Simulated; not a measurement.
Isomers of C₃H₁₂GeSi (singlet), relaxed with PBE0-D4/def2-SVP; total energies from the program at PBE0-D4/def2-TZVP.

```csv
isomer,description,energy (Eh)
A,Ge(SiH3)Me3 (C₃H₁₂GeSi),-2487.58230
B,Si(GeH3)Me3 (C3H12GeSi),-2487.59788
```

Problem. Work out the relative energies (1 Eh = 2625.5 kJ/mol) and the Boltzmann populations at 500 K from electronic energies alone (R = 8.314 J/mol/K).

Solution. ΔE: A 40.9, B 0.0 kJ/mol. RT = 4.16 kJ/mol. Factors exp(−ΔE/RT): A 5.37e-05, B 1; sum 1.000. Populations: A 0.0 %, B 100.0 %. Zero-point energy, vibrational entropy and symmetry numbers are left out and can shift these; an error of 4 kJ/mol changes a ratio by a factor of 2.6. Over the other density-functional and correlated levels in def2 sets, the gap between B and A ranges from 25 to 44 kJ/mol.

Timing: of two timed runs behind this (PBE0-D4/def2-TZVP single point; inputs of 17 atoms), the shorter took 4.6 s of wall time and the longer 5.5 s, on 4 threads of Arm Neoverse V1. The hosts were shared, so the times are rough. The program was a development build.
